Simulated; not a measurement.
Consider the substitution at a C–Ga bond: `F[CH2][GaH][I]` + `CN[SiH3]` → `CN([SiH3])CF` + `[GaH2][I]`.

Gas-phase electronic energies from the program, PBE0-D4/def2-TZVP geometries. CCSD(T)/CBS is the MP2 limit (def2-TZVPP, def2-QZVPP) plus CCSD(T) − MP2 in def2-TZVPP, frozen cores. Functionals use def2-TZVPP. B3LYP here is the variant with VWN-RPA as its local correlation; programs differ in this. def2 core potentials past Kr. For Ga, I outer-core shells are correlated without core-valence functions, which leaves a few kJ/mol of doubt a bond. Scalar relativity is left out up to krypton. Each species was taken in one conformer, which may not be the lowest.

```csv
level,ΔE (kJ/mol)
B3LYP-D4,-3.0
ωB97X-V,-7.9
PBE0,-2.4
SCS-MP2/def2-QZVPP,-1.7
```

(1) What does CCSD(T)/CBS give? (Estimate.)

Largest T1 diagnostic among the species: 0.011.

Answers

(1) The calculation gave: +0.1 kJ/mol. The listed levels differ from it by -3.1, -8.0, -2.5, -1.8 kJ/mol.

The D4 term adds −3.6 kJ/mol with B3LYP and −2.0 kJ/mol with PBE0; it sums over pairs of atoms, weighted by their polarisabilities, and B3LYP, whose exchange is more repulsive, gets the larger term.

CCSD(T)/CBS has its own doubt, a few kJ/mol and more with outer-core shells, so smaller differences from it don't rank the levels.

Wall times of runs on species here (4 to 13 atoms): PBE0-D4/def2-TZVPP single point (4 runs), 1.1 to 5.5 s each; PBE0-D4/def2-TZVP vibrational analysis (3 runs), 29 s to 2.8 min each. They ran on 2 to 4 threads of Arm Neoverse V1 (where recorded). Some hosts were shared, so the times are rough. The program was a development build.
